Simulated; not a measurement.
Fractional charge and spin in the 7s shell of einsteinium: the spin-up occupation runs from 0 to 1 and the spin-down occupation from 0 to 1; the fullest corner is Es, [Rn] 5f(up 5.5, down 5.5) 7s(up 1, down 1). All-electron calculation, scalar-relativistic Kohn-Sham, BLYP, spin-polarised, spherical densities, finite nucleus; Fermi nuclear charge, rms radius of each element as measured or else 0.836 A^(1/3) + 0.57 fm. Program: a radial shooting solver on a logarithmic mesh with Libxc functionals. Energy (eV) above the fullest corner. The planes named below are the two flat planes that join the four corners, with an edge along up + down = one added electron.

down \ up       0    0.25     0.5   0.75      1
0          19.240  15.492  12.129  9.142  6.524
0.25       15.492  12.158   9.202  6.614  4.387
0.5        12.129   9.202   6.645  4.445  2.595
0.75        9.142   6.614   4.445  2.623  1.136
1           6.524   4.387   2.595  1.136  0.000

Corners above the fullest one (they belong to Es+ and the next ion): (up 1, down 0) 6.524 eV, (up 0, down 1) 6.524 eV, (up 0, down 0) 19.240 eV. With half an added electron in each spin the energy lies 0.120 eV from the planes, and with half an added electron in spin up alone -0.754 eV. The planes are only a guide here: the flat-plane condition holds for ground states with one frontier orbital, while other shells are open and held unpolarised.

Run times: 15 timed runs behind this took 0.53 to 0.57 s of wall time each (median 0.55 s), on one thread (processor not recorded).
